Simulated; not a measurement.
Reactions of CH2BF3, SMILES `BC(F)(F)F`.

Gas-phase electronic energies from the program, PBE0-D4/def2-TZVP geometries. CCSD(T)/CBS is the MP2 limit (def2-TZVPP, def2-QZVPP) plus CCSD(T) − MP2 in def2-TZVPP, frozen cores. This one scheme is used for every species. Functionals use def2-TZVPP. B3LYP here is the variant with VWN-RPA as its local correlation; programs differ in this. For Br outer-core shells are correlated without core-valence functions, which leaves a few kJ/mol of doubt a bond. Scalar relativity is left out up to krypton. One conformer a species, not always the lowest.

```
                                                               reaction  B3LYP-D4 (eV)  HF/CBS(def2) (eV)  CCSD(T)/CBS(def2) (eV)
                              `BC(F)(F)F` + `OBF` → `FBOC(F)(F)F` + BH₃           0.37               0.10                    0.35
    `BC(F)(F)F` + `N=C(O)[SiH3]` → `B/N=C(/O)[SiH3]` + trifluoromethane          -1.46              -1.27                   -1.34
                  `BC(F)(F)F` + `FC(F)(F)S` → `FC(F)(F)SC(F)(F)F` + BH₃           0.61               0.72                    0.62
                                           `BC(F)(F)F` → `BF` + `F[C]F`           0.87               0.58                    0.86
                  `BC(F)(F)F` + `CC(=N)CBr` → `BC(C)=N` + `FC(F)(F)CBr`          -0.06              -0.04                   -0.08
            `BC(F)(F)F` + `CC[SiH2]C` → `BC[SiH2]CC` + trifluoromethane          -0.42              -0.37                   -0.45
`BC(F)(F)F` + `OC([SiH3])[SiH2]Cl` → `BC([SiH3])[SiH2]Cl` + `OC(F)(F)F`          -1.46              -1.60                   -1.58
```

Largest T1 diagnostic: 0.017, for `F[C]F`.

Wall-clock times of runs on species here (3 to 16 atoms): PBE0-D4/def2-TZVPP single point (19 runs), 0.3 to 6 s each on 2 to 4 threads, plus one NVIDIA H100 GPU for one of the runs; PBE0-D4/def2-TZVP vibrational analysis (16 runs), 2.1 s to 3.6 min each on 2 to 4 threads, plus one NVIDIA H100 GPU for one of the runs. They ran on various AMD EPYC, Arm Neoverse and Intel Xeon processors (where recorded). Some hosts and some GPUs were shared, and the program was a development build.
